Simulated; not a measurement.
All-electron atom: Ta in [Xe] 4f14 5d2.75 6s2 6d0.25 (fractional occupations, a model configuration). Method: Dirac Kohn-Sham, PBEsol, spin-unpolarised, spherical densities, finite nucleus; open shells fill j = l - 1/2 first; Fermi nuclear charge, rms radius 5.3507 fm; computed with a radial shooting solver on a logarithmic mesh with Libxc functionals.

Normalised radial functions P(r) = r R(r) (large component), r in bohr:

r	4f5/2
0.002062	0.0000
0.002979	0.0000
0.004304	0.0000
0.006169	0.0000
0.008913	0.0001
0.01288	0.0002
0.01861	0.0008
0.02667	0.0028
0.03853	0.0096
0.05568	0.0309
0.08044	0.0903
0.1153	0.2273
0.1666	0.4952
0.2407	0.8749
0.3478	1.2029
0.4985	1.2520
0.7202	0.9900
1.041	0.6002
1.503	0.2748
2.155	0.0932
3.114	0.0207
4.499	0.0026
6.5	0.0001
9.316	0.0000
13.46	0.0000
19.45	0.0000
28.1	0.0000
40.28	0.0000
58.19	0.0000

4f5/2: eigenvalue -27.259 eV, 0 radial nodes, <r> = 0.634 bohr, 90 % of the charge inside 1.06 bohr.

Empty levels of this run are not shown, since the potential may be unsettled where no density lies.

The calculation behind this needed 0.45 s (wall time) on one thread (processor not recorded).
